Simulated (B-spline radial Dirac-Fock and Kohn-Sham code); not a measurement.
## How the binding energies of At¹⁶⁺ add up

System: astatine as At¹⁶⁺, [Xe] 4f14 5d1; nuclear rms radius 5.5391 fm (A = 210).

Input file task.json (cfg lists n, l and occupation; rrms is the nuclear radius in fm):

```json
{"items": [{
  "Z": 85,
  "q": 16,
  "cfg": [[1, 0, 2], [2, 0, 2], [2, 1, 6], [3, 0, 2], [3, 1, 6], [3, 2, 10], [4, 0, 2], [4, 1, 6], [4, 2, 10], [4, 3, 14], [5, 0, 2], [5, 1, 6], [5, 2, 1]],
  "A": 210,
  "rrms": 5.5391,
  "do": ["binding"]
}]}
```

Command: `python xray_run.py task.json out`

Method: ΔSCF Dirac-Fock with Breit, self-energy and vacuum polarisation, finite nucleus, configuration average. Computed with an atomic code on a B-spline grid. No correlation. Energies are counted from the vacuum level.

All terms are in eV, carry their sign (relaxation lowers the binding energy) and add up to the binding energy; ⟨r⟩ is the mean radius of the orbital in the initial state.

```
subshell  −ε (Koopmans)  relaxation    Gaunt  retardation      QED  binding energy  ⟨r⟩ (bohr)
      1s        96716.1      -88.94  -403.76        38.37  -193.65         96068.1       0.015
      2s        17959.8      -50.02   -47.08         3.53   -30.49         17835.8       0.064
   2p1/2        17253.9      -55.22   -79.98         8.07    -1.33         17125.5       0.052
   2p3/2        14650.0      -50.57   -52.60        11.95    -3.61         14555.1       0.061
      3s         4702.1      -24.97    -9.02         0.65    -7.16          4661.6       0.165
   3p1/2         4384.4      -26.30   -15.52         1.33    -0.51          4343.5       0.156
   3p3/2         3789.8      -23.80    -9.82         2.36    -0.94          3757.6       0.173
   3d3/2         3278.6      -27.05    -6.95         0.67     0.53          3245.8       0.150
   3d5/2         3154.6      -26.20    -4.83         0.73     0.21          3124.5       0.155
      4s         1391.5       -7.55    -2.05         0.16    -1.84          1380.2       0.362
   4p1/2         1250.8       -7.60    -3.55         0.31    -0.09          1239.9       0.363
   4p3/2         1099.8       -6.36    -2.06         0.56    -0.20          1091.8       0.395
   4d3/2          871.2       -6.52    -1.13         0.10     0.15           863.8       0.397
   4d5/2          842.6       -6.14    -0.65         0.12     0.08           836.0       0.408
   4f5/2          544.7       -6.51     0.05        -0.05     0.12           538.3       0.406
   4f7/2          537.9       -6.31     0.26        -0.05     0.10           531.9       0.412
      5s          508.7       -0.89    -0.50         0.04    -0.45           506.9       0.759
   5p1/2          450.7       -0.87    -0.81         0.07    -0.01           449.1       0.789
   5p3/2          414.5       -0.68    -0.47         0.13    -0.04           413.4       0.849
      5d          331.7       -0.48    -0.15         0.02     0.03           331.1       0.947
```

For the deepest level, K (1s), the Breit terms make up -0.380 % of the binding energy, QED -0.202 % and orbital relaxation -0.093 %.

Going to the tabulated ground configuration of the next ion removes an electron from O4,5 (5d), computed at 331.1 eV. NIST lists 335 ± 3 eV as the ionisation energy of this species (theoretical), +3.91 eV from the computed value. Where a p, d or f shell is open in either ion the computed value averages over both j values and all terms, while the table refers to the lowest levels; that difference holds spin-orbit splitting (largest in heavy or highly charged ions), term energies where several electrons share open shells, and correlation, and it can reach 10 % or more.
